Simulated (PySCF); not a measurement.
# Correlation energy of Os²⁺ (osmium, charge +2)

[Xe] 4f14 5d6, high-spin 5D determinant. Calculation: PySCF 2.14, in x2c-TZVPPall (11s7p7d3f1g, 97 functions); scalar relativity by spin-free X2C-1e. Frozen: [Xe] 4f14; 6 electrons correlated.

```json
{"level": "CCSD", "correlation energy (mhartree)": "-97.41"}
{"level": "(T)", "correlation energy (mhartree)": "-2.57"}
{"level": "CCSD(T)", "correlation energy (mhartree)": "-99.98"}
```

Diagnostics: T1 = 0.0031, D1 = 0.0054, largest double amplitude 0.055.

Spin-orbit coupling, absent here, splits the open shell strongly.

Cost of the coupled-cluster step: of the order of 11 core-seconds, for 6 correlated electrons.

Iterations:

```
CC2 = 0
CCSD nocc = (np.int64(5), np.int64(1)), nmo = (63, 63)
frozen orbitals [[0, 1, 2, 3, 4, 5, 6, 7, 8, 9, 10, 11, 12, 13, 14, 15, 16, 17, 18, 19, 20, 21, 22, 23, 24, 25, 26, 27, 28, 29, 30, 31, 32, 33], [0, 1, 2, 3, 4, 5, 6, 7, 8, 9, 10, 11, 12, 13, 14, 15, 16, 17, 18, 19, 20, 21, 22, 23, 24, 25, 26, 27, 28, 29, 30, 31, 32, 33]]
max_cycle = 100
direct = 0
conv_tol = 1e-08
conv_tol_normt = 1e-06
diis_space = 8
diis_start_cycle = 0
Init t2, MP2 energy = -0.089659660773396
Init E_corr(UCCSD) = -0.0896596607746262
cycle = 1  E_corr(UCCSD) = -0.0952972075692749  dE = -0.00563754679  norm(t1,t2) = 0.0233883
cycle = 2  E_corr(UCCSD) = -0.0961526413843072  dE = -0.000855433815  norm(t1,t2) = 0.0140971
cycle = 3  E_corr(UCCSD) = -0.0972238269639677  dE = -0.00107118558  norm(t1,t2) = 0.010536
cycle = 4  E_corr(UCCSD) = -0.0973365581299625  dE = -0.000112731166  norm(t1,t2) = 0.00404284
cycle = 5  E_corr(UCCSD) = -0.0974081585538487  dE = -7.16004239e-05  norm(t1,t2) = 0.00132425
cycle = 6  E_corr(UCCSD) = -0.0974044024158935  dE = 3.75613796e-06  norm(t1,t2) = 0.000489388
cycle = 7  E_corr(UCCSD) = -0.0974065914432217  dE = -2.18902733e-06  norm(t1,t2) = 0.000227023
cycle = 8  E_corr(UCCSD) = -0.0974090371110655  dE = -2.44566784e-06  norm(t1,t2) = 0.000131273
cycle = 9  E_corr(UCCSD) = -0.0974084177020804  dE = 6.19408985e-07  norm(t1,t2) = 6.53678e-05
cycle = 10  E_corr(UCCSD) = -0.097408435078228  dE = -1.73761476e-08  norm(t1,t2) = 2.51699e-05
cycle = 11  E_corr(UCCSD) = -0.097408687535138  dE = -2.5245691e-07  norm(t1,t2) = 1.0661e-05
cycle = 12  E_corr(UCCSD) = -0.09740858865784  dE = 9.8877298e-08  norm(t1,t2) = 3.48608e-06
cycle = 13  E_corr(UCCSD) = -0.09740856277302  dE = 2.58848199e-08  norm(t1,t2) = 9.99693e-07
cycle = 14  E_corr(UCCSD) = -0.0974085756933282  dE = -1.29203082e-08  norm(t1,t2) = 4.21574e-07
cycle = 15  E_corr(UCCSD) = -0.0974085826672512  dE = -6.97392298e-09  norm(t1,t2) = 1.64466e-07
UCCSD converged
E(UCCSD) = -17249.28428679063  E_corr = -0.09740858266725116
UCCSD(T) correction = -0.00257056326208382
```
